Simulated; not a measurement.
Task: Spin polarisation of the 5f6 shell in neutral plutonium. Start: [Rn] 5f(up 3, down 3) 7s2; electrons of 5f are moved from spin down to spin up, other shells keep equal spins. Method: scalar-relativistic Kohn-Sham, PBE, spin-polarised, spherical densities, finite nucleus; Fermi nuclear charge, rms radius of each element as measured or else 0.836 A^(1/3) + 0.57 fm; computed with a radial shooting solver on a logarithmic mesh with Libxc functionals. Estimate the energy gained and the exchange splitting at a moment of 5 Bohr magnetons.

Result: At moment 5 the spin-polarisation energy is -3.194 eV and the 5f exchange splitting 2.540 eV, that is 0.508 eV per Bohr magneton; E = -I m^2/4 would give I = 0.511 eV.

Timing: of two timed runs behind this, the shorter needed 0.41 s of wall time and the longer 0.43 s, on one thread (processor not recorded).
